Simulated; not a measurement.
The gradient vanishes at this geometry of NbH4 (point group D4h).

```xyz
5

Nb     0.0000     0.0000     0.0000
H      1.8424     0.0000     0.0000
H      0.0000     1.8424     0.0000
H     -1.8424     0.0000     0.0000
H      0.0000    -1.8424     0.0000
```
Charge 0, spin multiplicity 2.

### Question
A frequency calculation with MP2/def2-TZVP with def2 ECPs, unrestricted, no frozen orbitals follows. What does it show?

### Answer
Saddle of order 4, 1503i, 1216i, 1207i, 1207i cm⁻¹. Modes (cm⁻¹): 1503i, 1216i, 1207i, 1207i, 634, 1682 (the lowest ones). The lowest imaginary mode moves mainly H2, H3, H4, H5. Stepping along it and relaxing lowers the energy by 295.9 kJ/mol: the bonds are kept, in a shape that is tetrahedral (that point against this one: H–Nb 1.75 against 1.84 Å; sorted bond angles differing by up to 67°, perhaps another electronic state), and the point group is then D2d (first-order saddle, 211i cm⁻¹). Further pushes lead 0.06 kJ/mol lower still, to a minimum (same bonds, tetrahedral; D2d). At the final point <S²> of the reference = 0.77. Spin–orbit coupling is left out, which matters for heavy atoms. The multiplicity was held at 2; other spin states were not compared, and one may lie lower.
